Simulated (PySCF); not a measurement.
# One molecule, a ladder of functionals, a line

Molecule: `F[SiH2][SiH2][GeH3]`, FGeH7Si2.

Structure with atom numbers: `[F:1][SiH2:2][SiH2:3][GeH3:4]`. Hydrogens are named by the atom that carries them.

GIAO shieldings (ppm, equivalent atoms averaged) in PySCF 2.14.0 with density-fitted response routines on the PBE0-D3(BJ)/def2-SVP geometry, basis pcSseg-2, gas phase, non-relativistic:

| functional | exact exchange (%) | σ(F1) | σ(Si2) | σ(Ge4) |
| --- | --- | --- | --- | --- |
| BLYP | 0 | 394.7 | 307.4 | 1608.4 |
| BP86 | 0 | 398.5 | 316.1 | 1628.7 |
| PBE | 0 | 398.2 | 316.7 | 1642.3 |
| B3LYP | 20 | 403.6 | 322.6 | 1646.9 |
| PBE0 | 25 | 408.5 | 335.9 | 1686.9 |
| mPW1PW91 | 25 | 408.3 | 335.2 | 1677.2 |
| HF | 100 | 424.7 | 389.1 | 1787.6 |

Task: Fit each shielding as a line in the percentage of exact exchange.

Result: σ(F1) = 398.5 + 0.28 x (rms 2.2 ppm); σ(Si2) = 313.4 + 0.76 x (rms 4.0 ppm); σ(Ge4) = 1628.9 + 1.62 x (rms 13.0 ppm). The functionals also differ in their semilocal parts, which the line can't hold; Hartree–Fock has no correlation at all.

Task: What does the line predict for BHandHLYP (50 %), and what does the run give?

Result: σ(F1): 412.5 predicted, 413.3 computed; σ(Si2): 351.4 predicted, 345.6 computed; σ(Ge4): 1709.9 predicted, 1702.0 computed ppm.

Run times: 8 timed runs behind this (inputs of 11 atoms) needed 33 to 60 s of wall time each (median 50 s), on one thread of Arm Neoverse V1. Among them: HF/pcSseg-2 NMR shielding, 33 s; BHandHLYP/pcSseg-2 NMR shielding, 46 s; PBE0/pcSseg-2 NMR shielding, 55 s; BLYP/pcSseg-2 NMR shielding, 60 s. This isn't a like-for-like benchmark. The hosts were shared with other jobs.
